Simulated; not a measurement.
Md+, 100 electrons, occupied as [Rn] 5f13 7s1. All-electron calculation, scalar-relativistic Kohn-Sham, BLYP, spin-unpolarised, spherical densities, finite nucleus; Fermi nuclear charge, rms radius 5.89 fm (estimated from 0.836 A^(1/3) + 0.57 fm). Program: a radial shooting solver on a logarithmic mesh with Libxc functionals.

Unscreened Slater integrals over Kohn-Sham orbitals (eV). Empty in this configuration: 6d.

integral,value
"F0(7s,7s)",7.1172
"F0(7s,5f)",9.0369
"G3(7s,5f)",0.47797
"F0(7s,6p)",8.7401
"G1(7s,6p)",0.94678
"F0(7s,6s)",8.9562
"G0(7s,6s)",0.32130
"F0(7s,6d)",7.4798
"G2(7s,6d)",3.2977
"F0(5f,5f)",23.042
"F2(5f,5f)",11.250
"F4(5f,5f)",7.3035
"F6(5f,5f)",5.3506
"F0(5f,6p)",17.683
"F2(5f,6p)",7.5211
"G2(5f,6p)",4.8263
"G4(5f,6p)",3.5402
"F0(5f,6s)",20.996
"G3(5f,6s)",6.3770
"F0(5f,6d)",10.541
"F2(5f,6d)",2.7137
"F4(5f,6d)",1.3215
"G1(5f,6d)",1.4521
"G3(5f,6d)",1.0432
"G5(5f,6d)",0.77214
"F0(6p,6p)",15.480
"F2(6p,6p)",8.4057
"F0(6p,6s)",17.190
"G1(6p,6s)",10.285
"F0(6p,6d)",10.108
"F2(6p,6d)",4.1249
"G1(6p,6d)",4.1603
"G3(6p,6d)",2.5550
"F0(6s,6s)",19.907
"F0(6s,6d)",10.474
"G2(6s,6d)",1.6919
"F0(6d,6d)",8.0802
"F2(6d,6d)",4.0398
"F4(6d,6d)",2.5979

Derived for the open shells (J is the average intra-shell exchange parameter used in DFT+U). 5f: F4/F2 = 0.649, F6/F2 = 0.476, J = (286 F2 + 195 F4 + 250 F6)/6435 = 0.9292 eV.

Cost: the run behind this took 0.26 s (wall time) on one thread (processor not recorded).
